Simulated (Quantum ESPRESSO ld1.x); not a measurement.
Task: The mean radii <r> (bohr) of the occupied orbitals of an atom or ion are listed with their occupations. Calculated with ld1.x of Quantum ESPRESSO 7.5: scalar-relativistic Kohn-Sham, revPBE, spin-unpolarised, spherical densities, point nucleus.

orbital  occ.      <r>
1s          2  0.01236
2s          2  0.05185
2p          6  0.04931
3s          2   0.1327
3p          6   0.1378
3d         10   0.1253
4s          2   0.2666
4p          6   0.2820
4d          3   0.2799

Name the element and its charge.

Result: Z = 98, californium, charge +59: Cf59+ in [Kr] 4d3. The 1s radius gives Z: for a bare nucleus <r> = (2 gamma + 1)/(2Z) with gamma = sqrt(1 - (Z/c)^2), 0.01223 bohr for Z = 98, and screening makes it slightly larger (0.01236 here). The occupations add up to 39, and the charge is Z minus that.

Timing: the calculation behind this needed 0.76 s of wall time on one thread of Intel Xeon at 2.6 GHz. The host was shared, so the time is rough.
